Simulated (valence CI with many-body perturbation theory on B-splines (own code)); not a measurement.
Questions on Cn⁶²⁺

Calculated by relativistic CI+MBPT: four valence electrons over a frozen Dirac-Fock core [Kr] 4d10, radial functions for each j: 7 s, 7 p, 7 d, 7 f, 4 g, 2 h, with the one-electron correlation potential Σ1, the two-electron term Σ2, the three-electron term Σ3, Breit, model QED; selected CI, second order for the rest, scaled by the run's own slope (own B-spline code, finite nucleus).

No measured spectrum was set against this ion. As an estimate, large intervals hold to a few tenths of a per cent, small ones and those within an open d or f shell to about a per cent. The list stops below the first excitations out of the core. The start configuration was taken from a lighter ion of the sequence.

Levels are named by their leading jj configuration (3d3/2^4 stands for four electrons in 3d with j = 3/2), which in mixed levels can hold well under half, so a name can repeat and another be missing.

Rates and lifetimes use the calculated energies. Strong lines usually hold to 10 to 20 %, long lifetimes can be off by a factor of two.

**Question.** What is the ground level?

**Answer.** (4f5/2^4) J=4, composition 41 % 4f4 3H + 32 % 4f4 5I + 11 % 4f4 1G, g = 0.797.

**Question.** Name the longest-lived excited levels whose lifetime is computed, and their main decay.

**Answer.** (4f5/2^4) J=2 at 59035 cm⁻¹ lives 22.7 s, mostly by E2 to (4f5/2^4) J=4; (4f5/2^3 4f7/2) J=8 at 380520 cm⁻¹ lives 2.22 s, mostly by M1 to (4f5/2^3 4f7/2) J=7; (4f5/2^3 4f7/2) J=7 at 376440 cm⁻¹ lives 384 ms, mostly by M1 to (4f5/2^3 4f7/2) J=6.

**Question.** How well does LS coupling describe the low levels?

**Answer.** Among the lowest 20 levels the leading LS term, summed over configurations, holds 39 % on average. For single configurations the figures are 39 % in LS and 98 % in jj coupling. Terms mix most in the J = 4 level at 528340 cm⁻¹, where the leading one holds 24 %.

**Question.** What is the ionisation energy?

**Answer.** 4047.5 eV.

Run time: the calculation behind this took 92 s of wall time on one thread of Intel Xeon at 2.3 GHz. The host was shared with other jobs, which can slow a run.
